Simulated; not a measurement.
Eu, 63 electrons, occupied as [Xe] 4f7 6s2. All-electron calculation, Dirac Kohn-Sham, BLYP, spin-unpolarised, spherical densities, point nucleus; open shells fill j = l - 1/2 first. Program: a radial shooting solver on a logarithmic mesh with Libxc functionals.

Spin-orbit splittings of the eigenvalues, e(l+1/2) - e(l-1/2), with zeta = 2 splitting/(2l+1) and mean radii in bohr:

[
 {"shell": "2p", "occ.": "6", "splitting (eV)": "648.3", "zeta (eV)": "432.2", "<r> j=l-1/2": "0.07906", "<r> j=l+1/2": "0.08579"},
 {"shell": "3p", "occ.": "6", "splitting (eV)": "132.1", "zeta (eV)": "88.09", "<r> j=l-1/2": "0.2388", "<r> j=l+1/2": "0.2517"},
 {"shell": "3d", "occ.": "10", "splitting (eV)": "28.75", "zeta (eV)": "11.50", "<r> j=l-1/2": "0.2236", "<r> j=l+1/2": "0.2276"},
 {"shell": "4p", "occ.": "6", "splitting (eV)": "29.18", "zeta (eV)": "19.45", "<r> j=l-1/2": "0.5792", "<r> j=l+1/2": "0.6086"},
 {"shell": "4d", "occ.": "10", "splitting (eV)": "5.232", "zeta (eV)": "2.093", "<r> j=l-1/2": "0.6484", "<r> j=l+1/2": "0.6589"},
 {"shell": "4f", "occ.": "7", "splitting (eV)": "0.6118", "zeta (eV)": "0.1748", "<r> j=l-1/2": "0.9739", "<r> j=l+1/2": "0.9978"},
 {"shell": "5p", "occ.": "6", "splitting (eV)": "3.795", "zeta (eV)": "2.530", "<r> j=l-1/2": "1.565", "<r> j=l+1/2": "1.667"},
 {"shell": "5d", "occ.": "0", "splitting (eV)": "0.1789", "zeta (eV)": "0.07155", "<r> j=l-1/2": "3.308", "<r> j=l+1/2": "3.458"},
 {"shell": "6p", "occ.": "0", "splitting (eV)": "0.1866", "zeta (eV)": "0.1244", "<r> j=l-1/2": "5.935", "<r> j=l+1/2": "6.369"}
]

Timing: the calculation behind this took 0.22 s (wall time) on one thread (processor not recorded).
